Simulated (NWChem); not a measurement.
Molecule: AlNH₆O₂; SMILES of its parts N.[OH][AlH][OH]

```xyz
10

Al     0.3166     0.0298    -0.4511
H      0.4917     0.1916    -2.0349
O      0.6306     1.4236     0.5392
H      1.4538     1.9118     0.5367
O      0.5593    -1.5514     0.2295
H      1.3709    -2.0529     0.1528
N     -1.6544     0.0262    -0.0125
H     -1.8303    -0.8573     0.4697
H     -2.3093     0.1205    -0.7873
H     -1.7968     0.7974     0.6423
```
Atoms are numbered in this order, from 1.

Results from NWChem. Pople sets run with spherical d functions. Geometry: optimised at PBE0/def2-SVP. Atomic charges in e: unrestrained fits to the electrostatic potential beside Mulliken populations; buried atoms are poorly determined by the fit.

For level B3LYP/def2-SVP:

- ESP Al1: 0.91
- Mulliken Al1: 0.64
- ESP O3: -0.83
- Mulliken O3: -0.50
- ESP O5: -0.83
- Mulliken O5: -0.50
- ESP N7: -0.39
- Mulliken N7: -0.19

### Question
How do the values read with level Hartree-Fock/6-31G* instead?

### Answer
* **ESP Al1**: 1.11
* **Mulliken Al1**: 1.13
* **ESP O3**: -0.94
* **Mulliken O3**: -0.99
* **ESP O5**: -0.94
* **Mulliken O5**: -0.99
* **ESP N7**: -0.57
* **Mulliken N7**: -1.10
